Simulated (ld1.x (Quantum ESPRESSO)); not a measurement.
# Building the RRKJ potential for calcium (Ca) (PBE, scalar-relativistic).

The input file (ld1.x (Quantum ESPRESSO) 7.5):

```
&input
   title='Ca', zed=20., rel=1, dft='PBE', iswitch=3,
   config='[Ar] 3d0 4s1 4p0',
   nld=3, rlderiv=3.90, eminld=-3.0, emaxld=5.0, deld=0.02
 /
 &inputp
   pseudotype=2, tm=.false., rho0=0.001, lloc=0,
   nlcc=.true., new_core_ps=.true., rcore=1.05,
   file_pseudopw='Ca.UPF', file_wfcaegen='ae.wfc', file_wfcncgen='nc.wfc', file_beta='beta', file_chi='chi'
 /
3
4P  2  1   0.00   0.00  3.60  3.60  0.0
3D  3  2   0.00   0.00  1.80  1.80  0.0
4S  1  0   1.00   0.00  2.50  2.50  0.0
 &test
   configts(1)='3d0 4s1 4p0'
 /
```

Command:

```bash
ld1.x < Ca.in > Ca.out
```

The program printed (shortened: banner, matrices, multipoles, cross overlaps and the repeated all-electron block are left out):

```
Program LD1 v.7.5
     --------------------------- All-electron run ----------------------------

     Ca
     scalar relativistic calculation

     atomic number is 20.00
     dft =PBE   lsd =0 sic =0 latt =0  beta=0.20 tr2=1.0E-14
     Exchange-correlation= PBE
                           (   1   4   3   4   0   0   0)
     mesh =1169 r(mesh) =  99.90979 a.u. xmin = -7.00 dx = 0.01250
     1 Ry =  13.60569312 eV, c = 137.03599908

     n l     nl                  e(Ry)          e(Ha)          e(eV)
     1 0     1S 1( 2.00)      -290.7937      -145.3969     -3956.4505
     2 0     2S 1( 2.00)       -30.9706       -15.4853      -421.3771
     2 1     2P 1( 6.00)       -25.1180       -12.5590      -341.7478
     3 0     3S 1( 2.00)        -3.9684        -1.9842       -53.9928
     3 1     3P 1( 6.00)        -2.5637        -1.2819       -34.8815
     3 2     3D 1( 0.00)        -0.6128        -0.3064        -8.3377
     4 0     4S 1( 1.00)        -0.6589        -0.3295        -8.9654
     4 1     4P 1( 0.00)        -0.4360        -0.2180        -5.9320

     final scf error:  7.2E-16 reached in  21 iterations

     Etot =   -1360.188587 Ry,    -680.094293 Ha,  -18506.308499 eV

     Ekin =    1369.460691 Ry,     684.730346 Ha,   18632.461908 eV
     Encl =   -3221.037479 Ry,   -1610.518740 Ha,  -43824.447480 eV
     Eh   =     563.041260 Ry,     281.520630 Ha,    7660.566602 eV
     Exc  =     -71.653059 Ry,     -35.826529 Ha,    -974.889529 eV

     normalization and overlap integrals

     s(1S/1S) =  1.000000  <r> =   0.0768  <r2> =    0.0079  r(max) =   0.0500
     s(2S/2S) =  1.000000  <r> =   0.3643  <r2> =    0.1572  r(max) =   0.2987
     s(2P/2P) =  1.000000  <r> =   0.3278  <r2> =    0.1330  r(max) =   0.2477
     s(3S/3S) =  1.000000  <r> =   1.1547  <r2> =    1.5384  r(max) =   0.9918
     s(3P/3P) =  1.000000  <r> =   1.2668  <r2> =    1.8914  r(max) =   1.0427
     s(3D/3D) =  1.000000  <r> =   1.9710  <r2> =    5.1060  r(max) =   1.2421
     s(4S/4S) =  1.000000  <r> =   3.6018  <r2> =   14.7147  r(max) =   3.1323
     s(4P/4P) =  1.000000  <r> =   4.4209  <r2> =   22.2158  r(max) =   3.8258

     ------------------------ End of All-electron run ------------------------

     --------------------- Generating NC pseudopotential ---------------------

      Generating local pot.: lloc=0, matching radius rcloc =   2.5000

      Computing core charge for nlcc:

       r > 1.06 : true rho core
      Core charge pseudized with two Bessel functions
      Integrated core pseudo-charge :   9.15

      Wfc   4P  rcut= 3.594  Estimated cut-off energy=       13.36 Ry
      This function has    0 nodes for 0 < r <    3.594

      Wfc   3D  rcut= 1.785  Estimated cut-off energy=       72.74 Ry
      This function has    0 nodes for 0 < r <    1.785

     ------------------- End of pseudopotential generation -------------------

     Computing logarithmic derivative in   3.89829
     Computing logarithmic derivative in   3.89829
     Computing the partial wave expansion
       no projector for channel:   0
     R is outside the sphere for l=    1 j= 0.00
     R is outside the sphere for l=    2 j= 0.00

     ---------------------- Testing the pseudopotential ----------------------

     Ca
     scalar relativistic calculation

     atomic number is 20.00   valence charge is  2.00
     dft =PBE   lsd =0 sic =0 latt =0  beta=0.20 tr2=1.0E-14
     mesh =1169 r(mesh) =  99.90979 xmin = -7.00 dx = 0.01250

     n l     nl             e AE (Ry)        e PS (Ry)    De AE-PS (Ry)
     3 2     3D   1( 0.00)       -0.61281       -0.61281        0.00000
     1 0     4S   1( 1.00)       -0.65894       -0.65894       -0.00000
     2 1     4P   1( 0.00)       -0.43600       -0.43600        0.00000

     eps = 1.4E-15  iter =  7

     Etot =   -1360.188587 Ry,    -680.094293 Ha,  -18506.308499 eV
     Etotps =   -12.380269 Ry,      -6.190134 Ha,    -168.442139 eV

     Ekin =       0.203653 Ry,       0.101827 Ha,       2.770846 eV
     Encl =      -0.980904 Ry,      -0.490452 Ha,     -13.345877 eV
     Ehrt =       0.249218 Ry,       0.124609 Ha,       3.390787 eV
     Ecxc =     -11.852237 Ry,      -5.926118 Ha,    -161.257895 eV
     (Ecc =     -11.509909 Ry,      -5.754954 Ha,    -156.600283 eV)

     ---------------------- End of pseudopotential test ----------------------
```

Generation and configuration tests took about 1.2 s on one core of a shared server CPU.

Transferability test of the new file with ld1.x, input:

```
&input
   title='Ca', zed=20., rel=1, dft='PBE', iswitch=2,
   config='[Ar] 3d0 4s1 4p0'
 /
 &test
   file_pseudo='Ca.UPF', nconf=8,
   configts(1)='3d0 4s1 4p0',
   configts(2)='3d0 4s2 4p0',
   configts(3)='3d0 4s1.5 4p0',
   configts(4)='3d0 4s1 4p1',
   configts(5)='3d0.5 4s1.5 4p0',
   configts(6)='3d0 4s0 4p1',
   configts(7)='3d1 4s0 4p0',
   configts(8)='3d0 4s0 4p2'
 /
```

```bash
ld1.x < Ca.test.in > Ca.test.out
```

Pseudopotential blocks of its output, shortened (energy terms left out):

```
     ---------------------- Testing the pseudopotential ----------------------

     n l     nl             e AE (Ry)        e PS (Ry)    De AE-PS (Ry)
     3 2     3D   1( 0.00)       -0.61281       -0.61281        0.00000
     1 0     4S   1( 1.00)       -0.65894       -0.65894       -0.00000
     2 1     4P   1( 0.00)       -0.43600       -0.43600        0.00000

     eps = 1.7E-16  iter =  7

     Etot =   -1360.188587 Ry,    -680.094293 Ha,  -18506.308498 eV
     Etotps =   -12.380269 Ry,      -6.190134 Ha,    -168.442138 eV

     ---------------------- End of pseudopotential test ----------------------

          ---------------------- Testing the pseudopotential ----------------------

     n l     nl             e AE (Ry)        e PS (Ry)    De AE-PS (Ry)
     3 2     3D   1( 0.00)       -0.14307       -0.14253       -0.00055
     1 0     4S   1( 2.00)       -0.27681       -0.27722        0.00040
     2 1     4P   1( 0.00)       -0.10309       -0.10375        0.00066

     eps = 6.2E-15  iter = 19

     Etot =   -1360.652303 Ry,    -680.326152 Ha,  -18512.617684 eV
     Etotps =   -12.844156 Ry,      -6.422078 Ha,    -174.753651 eV
     dEtot_ae =      -0.463717 Ry
     dEtot_ps =      -0.463888 Ry,   Delta E=       0.000171 Ry

     ---------------------- End of pseudopotential test ----------------------

          ---------------------- Testing the pseudopotential ----------------------

     n l     nl             e AE (Ry)        e PS (Ry)    De AE-PS (Ry)
     3 2     3D   1( 0.00)       -0.36541       -0.36480       -0.00060
     1 0     4S   1( 1.50)       -0.46168       -0.46181        0.00013
     2 1     4P   1( 0.00)       -0.26285       -0.26332        0.00047

     eps = 2.1E-15  iter = 11

     Etot =   -1360.468290 Ry,    -680.234145 Ha,  -18510.114061 eV
     Etotps =   -12.659999 Ry,      -6.330000 Ha,    -172.248065 eV
     dEtot_ae =      -0.279704 Ry
     dEtot_ps =      -0.279730 Ry,   Delta E=       0.000027 Ry

     ---------------------- End of pseudopotential test ----------------------

          ---------------------- Testing the pseudopotential ----------------------

     n l     nl             e AE (Ry)        e PS (Ry)    De AE-PS (Ry)
     3 2     3D   1( 0.00)       -0.22273       -0.22741        0.00468
     1 0     4S   1( 1.00)       -0.32482       -0.32538        0.00056
     2 1     4P   1( 1.00)       -0.14269       -0.14279        0.00010

     eps = 8.2E-15  iter = 15

     Etot =   -1360.474315 Ry,    -680.237158 Ha,  -18510.196032 eV
     Etotps =   -12.666107 Ry,      -6.333054 Ha,    -172.331166 eV
     dEtot_ae =      -0.285728 Ry
     dEtot_ps =      -0.285838 Ry,   Delta E=       0.000110 Ry

     ---------------------- End of pseudopotential test ----------------------

          ---------------------- Testing the pseudopotential ----------------------

     n l     nl             e AE (Ry)        e PS (Ry)    De AE-PS (Ry)
     3 2     3D   1( 0.50)       -0.08124       -0.07137       -0.00986  !
     1 0     4S   1( 1.50)       -0.25267       -0.25559        0.00292
     2 1     4P   1( 0.00)       -0.09176       -0.09544        0.00368

     eps = 7.8E-15  iter = 15

     Etot =   -1360.574926 Ry,    -680.287463 Ha,  -18511.564910 eV
     Etotps =   -12.762621 Ry,      -6.381311 Ha,    -173.644306 eV
     dEtot_ae =      -0.386339 Ry
     dEtot_ps =      -0.382352 Ry,   Delta E=      -0.003987 Ry

     ---------------------- End of pseudopotential test ----------------------

          ---------------------- Testing the pseudopotential ----------------------

     n l     nl             e AE (Ry)        e PS (Ry)    De AE-PS (Ry)
     3 2     3D   1( 0.00)       -0.68845       -0.70075        0.01229  !
     1 0     4S   1( 0.00)       -0.70508       -0.70738        0.00230
     2 1     4P   1( 1.00)       -0.48015       -0.48022        0.00007

     eps = 4.0E-15  iter =  7

     Etot =   -1359.964547 Ry,    -679.982274 Ha,  -18503.260289 eV
     Etotps =   -12.155173 Ry,      -6.077586 Ha,    -165.379550 eV
     dEtot_ae =       0.224039 Ry
     dEtot_ps =       0.225096 Ry,   Delta E=      -0.001057 Ry

     ---------------------- End of pseudopotential test ----------------------

          ---------------------- Testing the pseudopotential ----------------------

     n l     nl             e AE (Ry)        e PS (Ry)    De AE-PS (Ry)
     3 2     3D   1( 1.00)       -0.41801       -0.39233       -0.02568  !
     1 0     4S   1( 0.00)       -0.56393       -0.56823        0.00430
     2 1     4P   1( 0.00)       -0.36433       -0.37270        0.00837  !

     eps = 1.3E-15  iter = 11

     Etot =   -1360.087209 Ry,    -680.043605 Ha,  -18504.929187 eV
     Etotps =   -12.260183 Ry,      -6.130091 Ha,    -166.808285 eV
     dEtot_ae =       0.101378 Ry
     dEtot_ps =       0.120086 Ry,   Delta E=      -0.018708 Ry

     ---------------------- End of pseudopotential test ----------------------

          ---------------------- Testing the pseudopotential ----------------------

     n l     nl             e AE (Ry)        e PS (Ry)    De AE-PS (Ry)
     3 2     3D   1( 0.00)       -0.29651       -0.31012        0.01361  !
     1 0     4S   1( 0.00)       -0.36535       -0.36721        0.00186
     2 1     4P   1( 2.00)       -0.17559       -0.17564        0.00005

     eps = 1.3E-16  iter =  9

     Etot =   -1360.288389 Ry,    -680.144195 Ha,  -18507.666380 eV
     Etotps =   -12.479097 Ry,      -6.239548 Ha,    -169.786760 eV
     dEtot_ae =      -0.099802 Ry
     dEtot_ps =      -0.098828 Ry,   Delta E=      -0.000975 Ry

     ---------------------- End of pseudopotential test ----------------------
```
